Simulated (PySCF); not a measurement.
## Dipole response of Po (polonium, neutral)

[Xe] 4f14 5d10 6s2 6p4, high-spin 3P determinant. Calculation: PySCF 2.14, in aug-cc-pwCVTZ-PP with ECP60MDF; a scalar-relativistic core potential. Coupled (time-dependent) response in atomic units; α is the mean over directions.

```tsv
method	mean α (bohr³)	α xx, yy, zz	C₆ (like pair)	S(−4)
UHF	44.57	41.29, 51.14, 41.29	548.3	460.3
PBE	48.85	44.92, 56.72, 44.92	607.4	610.2
PBE0	46.61	43.00, 53.83, 43.00	575.7	529.6
```

S(−4) is the Cauchy moment in α(ω) = α(0) + S(−4) ω² + …

Reference α: 44 ± 4 bohr³ (recommended; Schwerdtfeger and Nagle, table of static dipole polarizabilities (2023 update)). Published C₆: 424.0 (Gould and Bucko (2016)).

Spin-orbit coupling is absent.

α(iu) at UHF:

```json
{"u (hartree)": "0", "α(iu) (bohr³)": "44.57"}
{"u (hartree)": "0.0500", "α(iu) (bohr³)": "43.46"}
{"u (hartree)": "0.100", "α(iu) (bohr³)": "40.55"}
{"u (hartree)": "0.200", "α(iu) (bohr³)": "32.64"}
{"u (hartree)": "0.300", "α(iu) (bohr³)": "25.40"}
{"u (hartree)": "0.500", "α(iu) (bohr³)": "15.90"}
{"u (hartree)": "0.750", "α(iu) (bohr³)": "9.959"}
{"u (hartree)": "1.00", "α(iu) (bohr³)": "6.948"}
{"u (hartree)": "1.50", "α(iu) (bohr³)": "4.126"}
{"u (hartree)": "2.00", "α(iu) (bohr³)": "2.830"}
{"u (hartree)": "3.00", "α(iu) (bohr³)": "1.619"}
{"u (hartree)": "5.00", "α(iu) (bohr³)": "0.7402"}
```

A single London oscillator, α(iu) = α/(1 + u²/ω²), gives C₆ = (3/4) ω α². Matching the computed C₆ needs ω = 4 × 548.3 / (3 × 44.57²) = 0.368 hartree.

The components differ because the open shell of this determinant is not spherical; for a pure term their mean is the scalar polarisability.

Energies and moments cover only the electrons outside the core potential. Spin-orbit coupling is strong in this species (close to jj coupling), so the high-spin LS determinant is a model state, not a physical level.
